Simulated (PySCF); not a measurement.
Ligand exchange on a metal centre used in film growth or etching (W Cl-NH2). Isolated molecules, 0 K electronic values unless said otherwise. One relaxed conformer stands for each flexible species; it need not be the lowest.

The HOMO from two functionals at the same geometries (r2SCAN-D4/def2-SVP), both in PySCF: PBE-D3(BJ)/def2-TZVP and B3LYP-D3(BJ)/def2-TZVP. B3LYP has the VWN-RPA correlation part, as in Gaussian. 

| species | PBE-D3(BJ)/def2-TZVP (eV) | B3LYP-D3(BJ)/def2-TZVP (eV) |
|---|---|---|
| 0 of 6 Cl replaced by NH2 ([W(Cl)6]) | -7.84 | -8.92 |
| 2 of 6 Cl replaced by NH2 ([W(Cl)4(NH2)2]) | -6.92 | -8.01 |
| 3 of 6 Cl replaced by NH2 ([W(Cl)3(NH2)3]) | -6.69 | -7.75 |
| 4 of 6 Cl replaced by NH2 | -6.03 | -7.10 |

Over these rows, drawn at random from the members with no instability flagged (it was tested for open shells, ions and some series alone), PBE minus B3LYP-D3(BJ): mean +1.08 eV, from +1.06 eV to +1.09 eV.
